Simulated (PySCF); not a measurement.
From orbital energies to the Hartree-Fock energy

System: CH₅N₂ (SMILES NC=[NH2+]), charge +1, singlet, at a GFN2-xTB geometry. Level: HF/3-21G in PySCF. Sums are taken with unrounded values, so a last digit can differ.

Occupied orbital energies (Eh, each doubly occupied): -15.76116, -15.76113, -11.55009, -1.54839, -1.43221, -1.11585, -1.02027, -0.97921, -0.89569, -0.82943, -0.80641, -0.64415. One-electron energy -352.70574 Eh, nuclear repulsion 80.05396 Eh.

**Question.** Work out the total energy, and say why twice the sum of orbital energies isn't the electronic energy.

**Answer.** Twice the sum of the occupied levels is -104.68799 Eh. It holds the one-electron energy once and the electron-electron energy twice, since each pair is counted from both sides: 2Σε = E1 + 2 E2. So E2 = (-104.68799 - (-352.70574))/2 = 124.00888 Eh, and E = E1 + E2 + E_nuc = -148.64290 Eh. PySCF's converged energy is -148.64290 Eh.
